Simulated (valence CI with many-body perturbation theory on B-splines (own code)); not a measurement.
The numbers below are computed, except where a source is named.
## Level structure of Ds XL

Method: relativistic CI+MBPT: three valence electrons over a frozen Dirac-Fock core [Xe] 4f14, a basis of 7 s, 7 p, 8 d, 6 f, 4 g, 1 h functions for each j, with the one-electron correlation potential Σ1 (screened to all orders), the two-electron term Σ2, the three-electron term Σ3, Breit, model QED; selected single and double excitations, second order for the rest, scaled by the run's own slope (own B-spline code, finite nucleus).

No measured spectrum was set against this ion. As an estimate, large intervals hold to a few tenths of a per cent, small ones and those within an open d or f shell to about a per cent. The list stops below the first excitations out of the core.

Levels 1 to 19 of 19, with energies above the lowest level, (5d3/2^3) J=3/2. "Leading %" is the weight of the configuration and term that name the level; weights of strongly mixed levels are sums over their largest components and can fall short. In the jj column 3d3/2^4 stands for four electrons in 3d with j = 3/2.

```csv
No.,Configuration,Term,J,E (cm⁻¹),Leading %,Second component,Leading jj
1,5d3,2D,3/2,0,42,40 % 5d3 4F,5d3/2^3 (99 %)
2,5d3,4F,5/2,270570,79,18 % 5d3 2D,5d3/2^2 5d5/2 (100 %)
3,5d3,4P,3/2,283750,38,34 % 5d3 4F,5d3/2^2 5d5/2 (100 %)
4,5d3,4P,1/2,297970,56,44 % 5d3 2P,5d3/2^2 5d5/2 (100 %)
5,5d3,2H,9/2,298000,49,40 % 5d3 2G,5d3/2^2 5d5/2 (100 %)
6,5d3,2G,7/2,298400,50,27 % 5d3 4F,5d3/2^2 5d5/2 (99 %)
7,5d3,2D,5/2,357760,50,25 % 5d3 4P,5d3/2^2 5d5/2 (99 %)
8,5d3,4F,7/2,563730,72,26 % 5d3 2G,5d3/2 5d5/2^2 (100 %)
9,5d3,4F,9/2,577820,48,40 % 5d3 2H,5d3/2 5d5/2^2 (99 %)
10,5d3,4P,3/2,587170,40,36 % 5d3 2D,5d3/2 5d5/2^2 (100 %)
11,5d3,2P,1/2,594760,56,44 % 5d3 4P,5d3/2 5d5/2^2 (100 %)
12,5d3,4P,5/2,595600,48,30 % 5d3 2D,5d3/2 5d5/2^2 (99 %)
13,5d3,2H,11/2,601950,100,,5d3/2 5d5/2^2 (100 %)
14,5d3,2F,7/2,621570,75,23 % 5d3 2G,5d3/2 5d5/2^2 (99 %)
15,5d3,2D,5/2,621700,44,44 % 5d3 2F,5d3/2 5d5/2^2 (99 %)
16,5d3,2D,3/2,672310,84,12 % 5d3 2P,5d3/2 5d5/2^2 (99 %)
17,5d3,2G,9/2,870770,47,42 % 5d3 4F,5d5/2^3 (99 %)
18,5d3,2P,3/2,901680,45,37 % 5d3 2D,5d5/2^3 (99 %)
19,5d3,2D,5/2,927320,58,21 % 5d3 2F,5d5/2^3 (99 %)
```

The ionisation energy to 5d2 3F_2 of the next ion comes out as 1413.5 eV (NIST: 1412 ± 4 eV (theoretical)). All 19 levels together are meant to be complete up to 1022700 cm⁻¹.

Timing: the run behind this took 50 s of wall time on one thread of Intel Xeon at 2.3 GHz. The host was shared, so the time is rough.
